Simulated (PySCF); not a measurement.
**How methods differ on the excitation energy of Po²⁺**

Po²⁺ [Xe] 4f14 5d10 6s2 6p2 (3P) → Po²⁺ [Xe] 4f14 5d10 6s2 6p1 7s1 (3P), as a difference of total energies. All numbers are calculated (PySCF 2.14, the spin-free X2C one-electron Hamiltonian (Gaussian nucleus), in aug-cc-pVTZ-DK3). Correlated levels: valence: [Xe] 4f14 5d10 frozen. The calculations carry no spin-orbit coupling.

| method | excitation energy (eV) |
| --- | --- |
| UHF | 11.658 |
| MP2 (valence) | 11.627 |
| SCS-MP2 (valence) | 11.646 |
| CCSD (valence) | 11.603 |
| CCSD(T) (valence) | 11.586 |

Task: How much does correlation contribute at CCSD(T) (valence)?

Result: 11.586 − (11.658) = -0.072 eV, measured against UHF.

Spin-orbit coupling is strong in these open shells (close to jj coupling). The scalar numbers leave it out and a first-order estimate fails, so it can dominate the gap to the real levels.

The promoted electron is Rydberg-like, and one or two diffuse shells describe it only roughly, which tends to raise the upper state.
